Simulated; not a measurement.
Th+, configuration [Rn] 6d1 7s2 (the NIST ground configuration). Calculated with a radial shooting solver on a logarithmic mesh with Libxc functionals: Dirac Kohn-Sham, BLYP, spin-unpolarised, spherical densities, finite nucleus; open shells fill j = l - 1/2 first; Fermi nuclear charge, rms radius 5.7848 fm.

Normalised radial functions P(r) = r R(r) (large component), r in bohr:

```
   r/bohr * 7s1/2 (the largest magnitude, 0.564, reaches the edge; | marks zero)
0.0008972                             |*
  0.00145                             |*
 0.002324                             | *
 0.003727                             | *
 0.005974                             | *
 0.009655                             | *
  0.01548                             *
  0.02482                           * |
   0.0401                          *  |
   0.0643                             *
   0.1031                             |    *
   0.1653                             *
   0.2671                      *      |
   0.4282                             |    *
   0.6864                             |     *
    1.109               *             |
    1.778                            *|
    2.851                             |                          *
    4.571                             |                     *
    7.387                             |    *
    11.84                             *
```

7s1/2: eigenvalue -9.889 eV, 6 radial nodes at r = 0.0160, 0.0656, 0.168, 0.370, 0.792, 1.81 bohr, <r> = 3.74 bohr, 90 % of the charge inside 5.35 bohr.

Run time: the run behind this took 0.25 s on one thread of Arm Neoverse N1. The host was shared, so the time is rough.
